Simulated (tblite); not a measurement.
Compound: C7H8F2 (charge +1 and doublet state).
Geometry (GFN2-xTB, Å), atoms numbered from 1 in this order:
```
atom  x, y, z in Å
C1     2.2676    0.2868    0.5557
C2     1.2892   -0.7896    0.1429
C3    -0.1043   -0.4013   -0.0261
C4    -1.1990   -1.2337   -0.2036
C5    -2.3689   -0.4874   -0.4758
C6    -2.0442    0.8455   -0.4648
F7    -2.8263    1.8478   -0.7071
C8    -0.5976    1.0310   -0.0629
F9     0.1125    1.8314   -0.8976
H10    3.2652   -0.1333    0.6471
H11    1.9876    0.7307    1.5110
H12    2.3106    1.0967   -0.1738
H13    1.6319   -1.2386   -0.8078
H14    1.3329   -1.6529    0.8268
H15   -1.1739   -2.3092   -0.1516
H16   -3.3457   -0.8980   -0.6652
H17   -0.5447    1.4860    0.9429
```

Computed with GFN2-xTB (tblite): harmonic, unscaled wavenumbers at the GFN2-xTB geometry, gas phase. This tight-binding method is rough: wavenumbers can miss measured ones by several per cent, in bad cases by 10 to 20. One conformer, not necessarily the lowest. Open shells enter through the occupations alone, without spin polarisation, and single modes of such species can be off by tens of per cent.

Harmonic wavenumbers (cm⁻¹): 59.3, 91.4, 165.3, 197.3, 223.3, 248.3, 303.4, 373.6, 456.3, 518.9, 541.0, 616.3, 673.2, 704.2, 823.8, 842.7, 880.0, 890.4, 969.2, 1002.7, 1041.5, 1070.6, 1089.7, 1099.4, 1116.9, 1151.2, 1198.7, 1242.1, 1268.1, 1292.0, 1313.1, 1343.0, 1393.7, 1422.6, 1445.5, 1469.0, 1541.3, 2801.0, 2834.0, 2871.5, 3002.6, 3018.4, 3069.9, 3124.1, 3135.8.

A = 2967, B = 1244, C = 919.4 MHz; mass 130.059 u (most abundant isotopes); point group C1, symmetry number 1; spin multiplicity 2.

Question: What is the zero-point energy?

Answer: Half the sum of the wavenumbers: 27968 cm⁻¹ = 79.97 kcal/mol.

Question: What is S at 200 K and 1 bar for an ideal gas of classical rigid rotors and harmonic oscillators?

Answer: Translation 38.54, rotation 27.75, vibration 14.67, spin (R ln 2) 1.38: S = 82.3 cal/(mol K).

Question: And Cp and H(200 K) − H(0)?

Answer: Cp = 25.51 cal/(mol K), of which vibrations give 17.56 (their classical limit is 45 R = 89.4); H(200 K) − H(0) = 3.27 kcal/mol without the zero-point energy, 1.68 from vibrations.

Question: What must be added to the electronic energy to get the Gibbs energy at 200 K and 1 bar?

Answer: ZPE + [H(200 K) − H(0)] − T·S = 79.97 + 3.27 − 16.47 = 66.77 kcal/mol.

Question: Blend soft modes into free rotors: weight 1/[1 + (100 cm⁻¹/ν̃)⁴] for the oscillator and the rest for a rotor with moment μB/(μ + B), μ = h/(8π²ν), B = 10⁻⁴⁴ kg m². What vibrational entropy results?

Answer: 13.93 cal/(mol K) in place of 14.67, which changes −T·S at 200 K by +0.15 kcal/mol.

Question: How do the functions run with temperature in this model?

Answer: 
```json
{"T (K)": "50", "S (cal/(mol K))": "58.5", "Cp (cal/(mol K))": "11.5", "H − H(0) (kcal/mol)": "0.46", "G − H(0) (kcal/mol)": "-2.46", "ln q(vib)": "0.29"}
{"T (K)": "100", "S (cal/(mol K))": "68.1", "Cp (cal/(mol K))": "16.6", "H − H(0) (kcal/mol)": "1.17", "G − H(0) (kcal/mol)": "-5.64", "ln q(vib)": "1.12"}
{"T (K)": "298.15", "S (cal/(mol K))": "94.3", "Cp (cal/(mol K))": "34.9", "H − H(0) (kcal/mol)": "6.23", "G − H(0) (kcal/mol)": "-21.87", "ln q(vib)": "5.26"}
{"T (K)": "373.15", "S (cal/(mol K))": "102.9", "Cp (cal/(mol K))": "42.1", "H − H(0) (kcal/mol)": "9.13", "G − H(0) (kcal/mol)": "-29.26", "ln q(vib)": "6.92"}
{"T (K)": "500", "S (cal/(mol K))": "116.7", "Cp (cal/(mol K))": "52.5", "H − H(0) (kcal/mol)": "15.16", "G − H(0) (kcal/mol)": "-43.20", "ln q(vib)": "9.76"}
{"T (K)": "750", "S (cal/(mol K))": "140.9", "Cp (cal/(mol K))": "66.6", "H − H(0) (kcal/mol)": "30.20", "G − H(0) (kcal/mol)": "-75.49", "ln q(vib)": "15.31"}
{"T (K)": "1000", "S (cal/(mol K))": "161.3", "Cp (cal/(mol K))": "75.2", "H − H(0) (kcal/mol)": "48.00", "G − H(0) (kcal/mol)": "-113.35", "ln q(vib)": "20.55"}
```

q(vib) and H(0) count from the zero-point level.

Question: Which modes carry the vibrational entropy at 200 K?

Answer: 59.3 cm⁻¹: 3.70; 91.4 cm⁻¹: 2.86; 165.3 cm⁻¹: 1.76; 197.3 cm⁻¹: 1.45; 223.3 cm⁻¹: 1.25; 248.3 cm⁻¹: 1.08 cal/(mol K); the other 39 give 2.58 together.

Hindered rotation and anharmonicity are outside this model. Other conformers, if any are populated, would add a mixing term that is left out. The structure is chiral; the term R ln 2 for an equal mix with its mirror image is left out.

The GFN2-xTB harmonic vibrations run behind this (17 atoms in its input) needed 0.58 s (wall time) on one thread of Arm Neoverse V1. The host was shared, so the time is rough.
